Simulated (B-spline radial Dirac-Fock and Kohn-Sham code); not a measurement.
## Ionisation of each subshell: At³⁶⁺

System: the At³⁶⁺ ion in the configuration [Kr] 4d10 4f3; nuclear rms radius 5.5391 fm (A = 210).

The computed values come from a B-spline atomic structure program: Dirac-Fock ΔSCF + Breit + QED. Correlation energy is missing from these numbers. Energies are counted from the vacuum level.

All terms are in eV, carry their sign (relaxation lowers the binding energy) and add up to the binding energy; ⟨r⟩ is the mean radius of the orbital in the initial state.

| subshell | −ε (Koopmans) | relaxation | Gaunt | retardation | self-energy | vacuum polarisation | binding energy | ⟨r⟩ (bohr) |
| --- | --- | --- | --- | --- | --- | --- | --- | --- |
| K (1s) | 97793.4 | -73.73 | -404.15 | 38.42 | -249.56 | 55.88 | 97160.2 | 0.015 |
| L1 (2s) | 19039.6 | -34.91 | -47.93 | 3.67 | -38.75 | 8.26 | 18929.9 | 0.064 |
| L2 (2p1/2) | 18332.7 | -40.11 | -81.06 | 8.30 | -2.04 | 0.70 | 18218.4 | 0.052 |
| L3 (2p3/2) | 15729.8 | -35.47 | -53.68 | 12.16 | -3.37 | -0.26 | 15649.2 | 0.061 |
| M1 (3s) | 5773.2 | -12.23 | -9.68 | 0.73 | -9.16 | 1.92 | ? | 0.164 |
| M2 (3p1/2) | 5456.6 | -13.36 | -16.23 | 1.42 | -0.71 | 0.18 | 5428.0 | 0.155 |
| M3 (3p3/2) | 4856.6 | -11.53 | -10.53 | 2.47 | -0.89 | -0.08 | 4836.1 | 0.171 |
| M4 (3d3/2) | 4350.1 | -14.14 | -7.35 | 0.67 | 0.60 | -0.09 | 4329.8 | 0.149 |
| M5 (3d5/2) | 4225.2 | -13.46 | -5.24 | 0.74 | 0.27 | -0.08 | 4207.4 | 0.154 |
| N1 (4s) | 2344.3 | -2.30 | -2.78 | 0.25 | -2.66 | 0.56 | 2337.4 | 0.346 |
| N2 (4p1/2) | 2202.4 | -2.42 | -4.51 | 0.43 | -0.20 | 0.05 | 2195.8 | 0.344 |
| N3 (4p3/2) | 2029.0 | -1.98 | -2.87 | 0.73 | -0.26 | -0.02 | 2024.6 | 0.370 |
| N4 (4d3/2) | 1798.7 | -2.19 | -1.84 | 0.21 | 0.16 | -0.02 | 1795.0 | 0.363 |
| N5 (4d5/2) | 1764.0 | -2.02 | -1.26 | 0.23 | 0.07 | -0.02 | 1761.0 | 0.371 |
| N6,7 (4f) | 1493.6 | -2.42 | -0.20 | 0.05 | 0.12 | -0.02 | 1491.1 | 0.348 |

**Question.** Which binding energy belongs in the row of M1 (3s)?

**Answer.** 5744.8 eV, the sum of the terms in that row (to rounding).

For the deepest level, K (1s), the Breit terms make up -0.376 % of the binding energy, QED -0.199 % and orbital relaxation -0.076 %.

Spin-orbit splittings: 2p 2569.2 eV, 3p 591.9 eV, 3d 122.4 eV, 4p 171.2 eV, 4d 33.99 eV.

Going to the tabulated ground configuration of the next ion removes an electron from N6,7 (4f), computed at 1491.1 eV. NIST lists 1510 ± 70 eV as the ionisation energy of this species (theoretical), +18.90 eV from the computed value, within the stated uncertainty.
